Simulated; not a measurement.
Sn III, configuration [Kr] 4d10 5s2. All-electron calculation, Dirac Kohn-Sham, LDA (Slater exchange, Perdew-Wang correlation), spin-unpolarised, spherical densities, finite nucleus; Fermi nuclear charge, rms radius 4.6519 fm. Program: a radial shooting solver on a logarithmic mesh with Libxc functionals.

Unscreened Slater integrals over Kohn-Sham orbitals (eV). Large and small components are both included. Empty in this configuration: 5p1/2.

F0(5s1/2,5s1/2): 11.112
F0(5s1/2,4d5/2): 13.525
G2(5s1/2,4d5/2): 1.9673
F0(5s1/2,4d3/2): 13.551
G2(5s1/2,4d3/2): 1.9007
F0(5s1/2,4p3/2): 13.890
G1(5s1/2,4p3/2): 0.95275
F0(5s1/2,5p1/2): 10.175
G1(5s1/2,5p1/2): 6.8195
F0(4d5/2,4d5/2): 22.433
F2(4d5/2,4d5/2): 11.207
F4(4d5/2,4d5/2): 7.3617
F0(4d5/2,4d3/2): 22.577
F2(4d5/2,4d3/2): 11.278
G2(4d5/2,4d3/2): 11.270
G4(4d5/2,4d3/2): 7.4048
F0(4d5/2,4p3/2): 24.546
F2(4d5/2,4p3/2): 12.268
G1(4d5/2,4p3/2): 15.572
G3(4d5/2,4p3/2): 9.5631
F0(4d5/2,5p1/2): 11.794
G3(4d5/2,5p1/2): 1.1083
F0(4d3/2,4d3/2): 22.725
F2(4d3/2,4d3/2): 11.354
F0(4d3/2,4p3/2): 24.735
F2(4d3/2,4p3/2): 12.398
G1(4d3/2,4p3/2): 15.761
G3(4d3/2,4p3/2): 9.6855
F0(4d3/2,5p1/2): 11.811
G1(4d3/2,5p1/2): 1.2390
F0(4p3/2,4p3/2): 27.342
F2(4p3/2,4p3/2): 14.298
F0(4p3/2,5p1/2): 12.040
G2(4p3/2,5p1/2): 0.65345
F0(5p1/2,5p1/2): 9.4753

The calculation behind this took 0.16 s of wall time on one thread (processor not recorded).
